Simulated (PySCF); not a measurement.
Radial density of Cf⁵⁹⁺ (californium, charge +59)

UHF, [Kr] 4d3, high-spin 4F determinant. Calculation: PySCF 2.14, in an uncontracted even-tempered set (17 s from 8.9 bohr⁻², ratio 2.5; 11 p from 12 bohr⁻², ratio 2.5; 8 d from 12 bohr⁻², ratio 2.5; 4 f from 49 bohr⁻², ratio 2.7; 3 g from 73 bohr⁻², ratio 2.7); the non-relativistic Hamiltonian (point nucleus).

```csv
r (bohr),4πr²ρ (e/bohr),4πr²(ρα − ρβ)
0.000282,0.6422,0.0000
0.000473,1.750,0.0000
0.000796,4.647,0.0000
0.00134,11.82,0.0000
0.00225,27.97,-0.0001
0.00379,58.63,-0.0002
0.00637,100.7,-0.0002
0.0107,127.4,0.0029
0.0180,119.8,0.0477
0.0303,146.3,0.4944
0.0510,179.5,2.9228
0.0858,150.4,5.8953
0.144,142.3,0.0120
0.243,58.44,12.6324
0.408,22.81,4.8588
0.687,0.1623,0.0428
```

A non-relativistic calculation at this Z misses sizeable relativistic shifts. Spin-orbit coupling is strong in this species (close to jj coupling), so the high-spin LS determinant is a model state, not a physical level.
